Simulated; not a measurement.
Molecular dynamics of CH$_{7}$BClN

Input:

```yaml
crystal:
  periodic: [false, false, false]
  atoms:
    - { symbol: B, position_ang: [0.026444, 0.34665, 0.424022] }
    - { symbol: H, position_ang: [0.50181, 0.075094, 1.700524] }
    - { symbol: Cl, position_ang: [0.848198, -0.870243, -0.638773] }
    - { symbol: H, position_ang: [-1.155595, 0.238285, 0.574669] }
    - { symbol: "N", position_ang: [0.50782, 1.802763, 0.312404] }
    - { symbol: H, position_ang: [1.411921, 1.896328, -0.136598] }
    - { symbol: C, position_ang: [-0.431061, 2.853073, -0.039382] }
    - { symbol: H, position_ang: [0.032463, 3.83702, 0.082034] }
    - { symbol: H, position_ang: [-0.792542, 2.757425, -1.072795] }
    - { symbol: H, position_ang: [-1.29591, 2.803427, 0.626917] }
    - { symbol: H, position_ang: [0.660054, 1.007381, 1.484078] }
basis:
  gaussian: { orbitals: "6-31G*" }
hamiltonian:
  xc: pbe0
  dispersion: d4
md:
  timestep: 0.5
  n_steps: 200
  ensemble: nve
  temperature: 100.0
  initial_velocities: maxwell_boltzmann
  seed: 5228
```

Run as:

```bash
$ dft run input.yaml --threads 1 --pin off --max-ram 2048MiB --backend cpu --events-out ev --progress --plain --runs-dir out
```

It starts at the highest image of a converged band. Of that band: Beside the main top the profile has a ripple of under 15 meV (maxima at images 2, 4), which may be a very shallow well or noise. Neighbouring images differ by up to 2.0 eV, so the band resolves the path poorly. A vibrational analysis at the climbing image gives one clearly imaginary mode, 1362i cm⁻¹: a first-order saddle point.

Output, in part (step lines, the closing report, with atoms numbered from 0):

```
md step     0: t =     0.00 fs  T =   100.0 K  F+E_penalty+E_count = -15831.06690452 eV  E_kin = 0.116334 eV  conserved = -15830.95057052 eV  (26 SCF iters)
md step     1: t =     0.50 fs  T =    98.3 K  F+E_penalty+E_count = -15831.06485939 eV  E_kin = 0.114303 eV  conserved = -15830.95055666 eV  (24 SCF iters)
md step     2: t =     1.00 fs  T =    93.2 K  F+E_penalty+E_count = -15831.05893768 eV  E_kin = 0.108436 eV  conserved = -15830.95050142 eV  (23 SCF iters)
md step     3: t =     1.50 fs  T =    85.6 K  F+E_penalty+E_count = -15831.05003771 eV  E_kin = 0.099620 eV  conserved = -15830.95041786 eV  (23 SCF iters)
md step     4: t =     2.00 fs  T =    76.7 K  F+E_penalty+E_count = -15831.03950149 eV  E_kin = 0.089177 eV  conserved = -15830.95032461 eV  (23 SCF iters)
md step     5: t =     2.50 fs  T =    67.5 K  F+E_penalty+E_count = -15831.02881643 eV  E_kin = 0.078575 eV  conserved = -15830.95024172 eV  (23 SCF iters)
md step     6: t =     3.00 fs  T =    59.4 K  F+E_penalty+E_count = -15831.01930192 eV  E_kin = 0.069117 eV  conserved = -15830.95018455 eV  (23 SCF iters)
md step     7: t =     3.50 fs  T =    53.0 K  F+E_penalty+E_count = -15831.01186918 eV  E_kin = 0.061709 eV  conserved = -15830.95016011 eV  (23 SCF iters)
[... lines left out ...]
Total energy: -15832.25560396 eV, -581.8246619571 hartree
Atom 0 at    -0.263922     0.603636    -0.380058 Å, force     0.754816    -0.359625    -0.981119 eV/Å
Atom 1 at     3.084515    -3.572933     7.730856 Å, force    -0.014128     0.122192    -0.105741 eV/Å
Atom 2 at     0.912552    -0.840306    -0.446071 Å, force    -0.984527     1.366697    -0.160833 eV/Å
Atom 3 at    -1.436270     0.369065    -0.290919 Å, force     0.199317    -0.142169     0.663766 eV/Å
Atom 4 at     0.124688     1.940456    -0.632911 Å, force     0.580382    -1.057867     0.146737 eV/Å
Atom 5 at     0.985294     2.217515    -1.081715 Å, force     0.460972    -0.702574     0.075270 eV/Å
Atom 6 at    -0.331686     3.025071     0.170617 Å, force    -1.121671     0.719456     0.073549 eV/Å
Atom 7 at     0.268279     3.170293     1.070907 Å, force     0.270103     0.102717     0.068617 eV/Å
Atom 8 at    -0.346764     3.948576    -0.417595 Å, force     0.022121     0.127391     0.131617 eV/Å
Atom 9 at    -1.350830     2.841836     0.515898 Å, force    -0.181477    -0.054008    -0.017524 eV/Å
Atom 10 at     3.148503    -4.131044     8.211088 Å, force     0.014092    -0.122210     0.105661 eV/Å
Dipole moment:    -0.030156     0.660507     0.046637 e Å
```

The steps, from the saved trajectory:

```json
{"time (fs)": "0.0", "T (K)": "100", "potential energy less start (eV)": "0.000", "conserved less start (meV/atom)": "0.00"}
{"time (fs)": "3.0", "T (K)": "59", "potential energy less start (eV)": "0.048", "conserved less start (meV/atom)": "0.04"}
{"time (fs)": "6.0", "T (K)": "48", "potential energy less start (eV)": "0.061", "conserved less start (meV/atom)": "0.03"}
{"time (fs)": "9.0", "T (K)": "57", "potential energy less start (eV)": "0.050", "conserved less start (meV/atom)": "0.02"}
{"time (fs)": "12.0", "T (K)": "61", "potential energy less start (eV)": "0.046", "conserved less start (meV/atom)": "0.04"}
{"time (fs)": "15.0", "T (K)": "113", "potential energy less start (eV)": "-0.015", "conserved less start (meV/atom)": "0.02"}
{"time (fs)": "18.0", "T (K)": "195", "potential energy less start (eV)": "-0.110", "conserved less start (meV/atom)": "0.05"}
{"time (fs)": "21.0", "T (K)": "395", "potential energy less start (eV)": "-0.343", "conserved less start (meV/atom)": "0.04"}
{"time (fs)": "24.0", "T (K)": "704", "potential energy less start (eV)": "-0.702", "conserved less start (meV/atom)": "0.01"}
{"time (fs)": "27.0", "T (K)": "984", "potential energy less start (eV)": "-1.028", "conserved less start (meV/atom)": "-0.01"}
{"time (fs)": "30.0", "T (K)": "1132", "potential energy less start (eV)": "-1.201", "conserved less start (meV/atom)": "0.01"}
{"time (fs)": "33.0", "T (K)": "1220", "potential energy less start (eV)": "-1.303", "conserved less start (meV/atom)": "0.00"}
{"time (fs)": "36.0", "T (K)": "1284", "potential energy less start (eV)": "-1.378", "conserved less start (meV/atom)": "-0.01"}
{"time (fs)": "39.0", "T (K)": "1297", "potential energy less start (eV)": "-1.393", "conserved less start (meV/atom)": "0.02"}
{"time (fs)": "42.0", "T (K)": "1305", "potential energy less start (eV)": "-1.402", "conserved less start (meV/atom)": "0.03"}
{"time (fs)": "45.0", "T (K)": "1347", "potential energy less start (eV)": "-1.451", "conserved less start (meV/atom)": "0.03"}
{"time (fs)": "48.0", "T (K)": "1412", "potential energy less start (eV)": "-1.526", "conserved less start (meV/atom)": "0.00"}
{"time (fs)": "51.0", "T (K)": "1437", "potential energy less start (eV)": "-1.556", "conserved less start (meV/atom)": "-0.01"}
{"time (fs)": "54.0", "T (K)": "1414", "potential energy less start (eV)": "-1.529", "conserved less start (meV/atom)": "0.01"}
{"time (fs)": "57.0", "T (K)": "1386", "potential energy less start (eV)": "-1.496", "conserved less start (meV/atom)": "0.03"}
{"time (fs)": "60.0", "T (K)": "1382", "potential energy less start (eV)": "-1.491", "conserved less start (meV/atom)": "0.03"}
{"time (fs)": "63.0", "T (K)": "1425", "potential energy less start (eV)": "-1.542", "conserved less start (meV/atom)": "0.01"}
{"time (fs)": "66.0", "T (K)": "1483", "potential energy less start (eV)": "-1.609", "conserved less start (meV/atom)": "0.00"}
{"time (fs)": "69.0", "T (K)": "1520", "potential energy less start (eV)": "-1.652", "conserved less start (meV/atom)": "-0.01"}
{"time (fs)": "72.0", "T (K)": "1484", "potential energy less start (eV)": "-1.609", "conserved less start (meV/atom)": "0.02"}
{"time (fs)": "75.0", "T (K)": "1438", "potential energy less start (eV)": "-1.556", "conserved less start (meV/atom)": "0.02"}
{"time (fs)": "78.0", "T (K)": "1387", "potential energy less start (eV)": "-1.497", "conserved less start (meV/atom)": "0.00"}
{"time (fs)": "81.0", "T (K)": "1303", "potential energy less start (eV)": "-1.399", "conserved less start (meV/atom)": "0.01"}
{"time (fs)": "84.0", "T (K)": "1246", "potential energy less start (eV)": "-1.333", "conserved less start (meV/atom)": "0.04"}
{"time (fs)": "87.0", "T (K)": "1303", "potential energy less start (eV)": "-1.400", "conserved less start (meV/atom)": "0.02"}
{"time (fs)": "90.0", "T (K)": "1361", "potential energy less start (eV)": "-1.467", "conserved less start (meV/atom)": "-0.01"}
{"time (fs)": "93.0", "T (K)": "1288", "potential energy less start (eV)": "-1.382", "conserved less start (meV/atom)": "0.00"}
{"time (fs)": "96.0", "T (K)": "1149", "potential energy less start (eV)": "-1.220", "conserved less start (meV/atom)": "0.02"}
{"time (fs)": "99.0", "T (K)": "1108", "potential energy less start (eV)": "-1.172", "conserved less start (meV/atom)": "0.03"}
```

The run went to its last step. The conserved energy stayed within 0.053 meV per atom of its start (net change 0.011 meV per atom), so the integration is sound. The kinetic energy rose, since the run started high on the potential surface and went downhill. It ends in pieces (CH5BClN + H2), so much of that is their flight and rotation, not heat. A run of 0.1 ps of so small a system gives no equilibrium averages. The orbitals stay closed-shell, which can raise the energy where a bond breaks towards radicals; this wasn't checked here.

Between its relaxed ends the band would form H2–H11 and break B1–H2, N5–H11. These pairs go: H2–H11 0.97 → 0.74 Å, B1–H2 1.39 → 9.72 Å, N5–H11 1.42 → 11.15 Å. In the last frame they stand as after the step (other bonds may differ from the relaxed reactants and products). Also parted: B1–H11 1.40 → 10.39 Å. It ends as CH5BClN + H2. Pairs count as bonded within 1.25 times the sum of covalent radii (0.12 Å more for H–H).

Last frame:

```xyz
11
Properties=species:S:1:pos:R:3
B -0.264 0.604 -0.380
H 3.084 -3.573 7.731
Cl 0.913 -0.840 -0.446
H -1.436 0.369 -0.291
N 0.125 1.940 -0.633
H 0.985 2.217 -1.082
C -0.332 3.025 0.171
H 0.268 3.170 1.071
H -0.347 3.949 -0.418
H -1.351 2.842 0.516
H 3.148 -4.131 8.211
```

The run took 11 min on 1 thread of Arm Neoverse V1, with other jobs on the host, peak memory 0.18 GiB.
